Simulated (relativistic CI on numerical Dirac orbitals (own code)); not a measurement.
## Forbidden transitions in Sg13+

Method of calculation: Dirac-Coulomb-Breit CI, KLI orbitals optimised for each configuration, model QED, unscaled Slater integrals (own radial code, finite nucleus).

Configurations in the expansion (outside the closed core [Xe] 4f14 5d10): 5f7.6s2.6p6, 5f9.6s2.6p4, 5f8.6s2.6p5, 5f8.6s.6p6, 5f9.6s.6p5, 5f6.6s2.6p6.7s, 5f8.6p6.7s, 5f6.6s2.6p6.8s. Levels of other configurations are missing.

```
λ vac (Å)                     Lower                      Upper  Type   A (s⁻¹)  E lower (eV)  E upper (eV)
   2431.8  5f9.6s2.6p4 8I°_19/2 [1]  5f9.6s2.6p4 4L°_19/2 [23]    M1  8.90e+02        0.0000        5.0984
   2821.0  5f9.6s2.6p4 6I°_17/2 [2]  5f9.6s2.6p4 4I°_15/2 [33]    M1  2.80e+02        1.5204        5.9155
   2885.9  5f9.6s2.6p4 6H°_15/2 [3]  5f9.6s2.6p4 4I°_15/2 [33]    M1  1.43e+02        1.6192        5.9155
   2892.6  5f9.6s2.6p4 6G°_13/2 [4]  5f9.6s2.6p4 6G°_11/2 [34]    M1  1.84e+02        1.6366        5.9229
   3132.3  5f9.6s2.6p4 6H°_15/2 [3]  5f9.6s2.6p4 6H°_13/2 [29]    M1  1.36e+02        1.6192        5.5775
   3146.1  5f9.6s2.6p4 6G°_13/2 [4]  5f9.6s2.6p4 6H°_13/2 [29]    M1  4.89e+01        1.6366        5.5775
   3266.8  5f9.6s2.6p4 6H°_15/2 [5]  5f9.6s2.6p4 4I°_15/2 [33]    M1  1.28e+02        2.1201        5.9155
   3341.8  5f9.6s2.6p4 6I°_17/2 [2]  5f9.6s2.6p4 4I°_15/2 [26]    M1  1.25e+02        1.5204        5.2305
   3402.4  5f9.6s2.6p4 8I°_19/2 [1]  5f9.6s2.6p4 8I°_17/2 [11]    M1  8.14e+02        0.0000        3.6441
   3404.6  5f9.6s2.6p4 6G°_13/2 [4]  5f9.6s2.6p4 6H°_11/2 [27]    M1  5.09e+02        1.6366        5.2783
   3433.2  5f9.6s2.6p4 6H°_15/2 [3]  5f9.6s2.6p4 4I°_15/2 [26]    M1  8.88e+01        1.6192        5.2305
   3586.0  5f9.6s2.6p4 6H°_15/2 [5]  5f9.6s2.6p4 6H°_13/2 [29]    M1  5.90e+02        2.1201        5.5775
   3692.1  5f9.6s2.6p4 6G°_13/2 [4]  5f9.6s2.6p4 6G°_11/2 [22]    M1  2.67e+02        1.6366        4.9948
   4141.1  5f9.6s2.6p4 6H°_15/2 [3]  5f9.6s2.6p4 6H°_13/2 [18]    M1  4.40e+02        1.6192        4.6132
   4146.6  5f9.6s2.6p4 6G°_13/2 [7]  5f9.6s2.6p4 6G°_11/2 [34]    M1  3.88e+02        2.9329        5.9229
   4161.3   5f9.6s2.6p4 4D°_7/2 [8]   5f9.6s2.6p4 6F°_5/2 [35]    M1  2.03e+02        2.9481        5.9276
   4298.8  5f9.6s2.6p4 4G°_11/2 [6]   5f9.6s2.6p4 4F°_9/2 [31]    M1  6.35e+01        2.8181        5.7023
   4493.1  5f9.6s2.6p4 4G°_11/2 [6]  5f9.6s2.6p4 6H°_13/2 [29]    M1  3.99e+01        2.8181        5.5775
   5133.2  5f9.6s2.6p4 6I°_17/2 [2]  5f9.6s2.6p4 8G°_15/2 [13]    M1  1.59e+02        1.5204        3.9357
   5392.7  5f9.6s2.6p4 6G°_13/2 [4]  5f9.6s2.6p4 8G°_15/2 [13]    M1  4.91e+01        1.6366        3.9357
```

Terms are leading LS components. Brackets give the number of a level in order of energy, since labels repeat. The list gives strong lines, with weight on those to low levels, among the lowest 400 of 9489 levels, so that lines to higher ones, which can be the strongest, are missing. Levels whose partners in the same complex of configurations lie outside the list can be far off, and so can their lines. Rates are taken at the computed energies, electric ones in the length gauge.

At this charge energies of transitions that change n are usually good to better than 1 %, and those within a shell (Δn = 0) to a few per cent. Terms inside the open d or f shell come out 10 to 20 % too wide with unscaled integrals. Levels and lines within the n = 5 or 6 shells can be off by up to 10 % or somewhat more, and those that change n by about 2 %, since core polarisation is missing. The computed lowest level isn't the tabulated ground level, which NIST ASD gives as 5f7 8S°7/2.

LS names give the leading component of a level, which can be under half, so a name can repeat, a term be missing and a line seem to break the LS rules.

Cost: the calculation behind this took 25 s of wall time on one thread (processor not recorded).
